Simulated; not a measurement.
Results of a calculation; reference values are marked as such.
Species: Bh I. Configuration: [Rn] 5f14 6d5 7s2. Code: a radial shooting solver on a logarithmic mesh with Libxc functionals. Model: scalar-relativistic Kohn-Sham, PBE, spin-polarised, spherical densities, finite nucleus; open shells are filled with parallel spins first (spin-orbit coupling, left out, can overturn this in heavy ions); Fermi nuclear charge, rms radius 5.97 fm (estimated from 0.836 A^(1/3) + 0.57 fm).

Normalised radial functions P(r) = r R(r), r in bohr:

```
   r/bohr * 6p up, o 5f up, + 6d down (the largest magnitude, 1.21, reaches the edge; | marks zero, & curves that meet)
0.0006515                             &
0.0009117                             &
 0.001266                             &
 0.001771                             &
 0.002458                             &
  0.00344                             &*
 0.004776                             &*
 0.006683                             & *
 0.009277                             & *
  0.01298                             &  *
  0.01802                             o+  *
  0.02522                             o+   *
  0.03501                             |o+*
   0.0486                             * o+
    0.068                        *    |   &
   0.0944                       *     |  +    o
   0.1321                            &|           o
   0.1834                         +   |      *       o
   0.2566                         +   |     *   o
   0.3562                       * o   | +
   0.4985        o        *           |      +
    0.692  o                          | * +
   0.9683        o             +      |                   *
    1.344              +  o           |                     *
    1.881             +          o    |            *
    2.611                 +          o|   *
    3.625                      +      o*
    5.072                         +   &
    7.041                            +&
    9.853                             &
    13.68                             &
```

6p up: eigenvalue -44.257 eV, 4 radial nodes at r = 0.0484, 0.137, 0.308, 0.671 bohr, <r> = 1.34 bohr, 90 % of the charge inside 1.93 bohr. 5f up: eigenvalue -35.999 eV, 1 radial node at r = 0.326 bohr, <r> = 0.834 bohr, 90 % of the charge inside 1.28 bohr. 6d down (empty): eigenvalue -2.680 eV, 3 radial nodes at r = 0.126, 0.324, 0.783 bohr, <r> = 2.33 bohr, 90 % of the charge inside 3.77 bohr.

The calculation behind this needed 0.51 s (wall time) on one thread (processor not recorded).
